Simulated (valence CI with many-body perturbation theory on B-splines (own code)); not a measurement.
# Energy levels of Og37+

Level of theory: valence CI with perturbative core correlation (CI+MBPT): three valence electrons over a frozen Dirac-Fock core [Xe] 4f14 5d10, a basis of 8 s, 8 p, 9 d, 9 f, 6 g, 3 h, 2 i functions for each j, with the one-electron correlation potential Σ1, the two-electron term Σ2, the three-electron term Σ3, Breit, model QED; selected CI, second order for the rest (own B-spline code, finite nucleus).

The last digits are not significant, and no measured levels were compared; by estimate large intervals hold to a few tenths of a per cent, small ones and those within an open d or f shell to about a per cent. The start configuration was taken from a lighter ion of the sequence.

Levels 46 to 63 of 63, with energies above the lowest level, (5f5/2^3) J=9/2. "Leading %" is the weight of the configuration and term that name the level; weights of strongly mixed levels are sums over their largest components and can fall short. In the jj column 3d3/2^4 stands for four electrons in 3d with j = 3/2. Lifetimes count E1, E2, E3, M1 and M2 decay at the calculated energies, and are blank where another channel may lead or the interval is too uncertain; long ones can be off by a factor of two.

```tsv
No.	Configuration	Term	J	E (cm⁻¹)	Leading %	Lifetime	g	Leading jj
46	5f²6s	⁴H	9/2	355180	55	1.71 μs	1.031	5f5/2 5f7/2 6s (99 %)
47	5f²6s	⁴F	7/2	358730	81	938 ns	1.160	5f5/2 5f7/2 6s (100 %)
48	5f²6s	²H	9/2	367850	46	501 ns	1.074	5f5/2 5f7/2 6s (99 %)
49	5f²6s	⁴F	5/2	368260	58	577 ns	1.018	5f5/2 5f7/2 6s (98 %)
50	5f²6s	²F	7/2	373580	44	326 ns	0.998	5f5/2 5f7/2 6s (98 %)
51	5f³	²F°	5/2	384890	55	20.7 μs	1.020	5f7/2^3 (81 %)
52	5f²6s	²I	13/2	388580	64	649 ns	1.129	5f5/2 5f7/2 6s (93 %)
53	5f²6s	⁴P	3/2	390420	62	475 ns	1.353	5f5/2 5f7/2 6s (98 %)
54	5f²6s	⁴P	5/2	390560	49	370 ns	1.266	5f5/2 5f7/2 6s (100 %)
55	5f²6s	²I	11/2	395730	74	483 ns	0.963	5f5/2 5f7/2 6s (98 %)
56	5f³	²F°	7/2	400630	62	13.5 μs	1.116	5f7/2^3 (92 %)
57	5f²6s	²P	3/2	404630	44	146 ns	1.295	5f5/2 5f7/2 6s (96 %)
58	5f²6s	²P	1/2	414470	73	141 ns	1.200	5f5/2 5f7/2 6s (98 %)
59	5f²6s	⁴H	13/2	466070	64	549 ns	1.171	5f7/2^2 6s (93 %)
60	5f²6s	⁴F	9/2	469230	54	587 ns	1.220	5f7/2^2 6s (100 %)
61	5f²6s	²H	11/2	480630	60	222 ns	1.051	5f7/2^2 6s (97 %)
62	5f²6s	²F	7/2	481660	54	258 ns	1.055	5f7/2^2 6s (99 %)
63	5f²6s	²D	5/2	498270	51	242 ns	1.326	5f7/2^2 6s (100 %)
```

Cost: the calculation behind this took 2.8 min of wall time on one thread of Intel Xeon Platinum 8488C (Sapphire Rapids). The host was shared, so the time is rough.
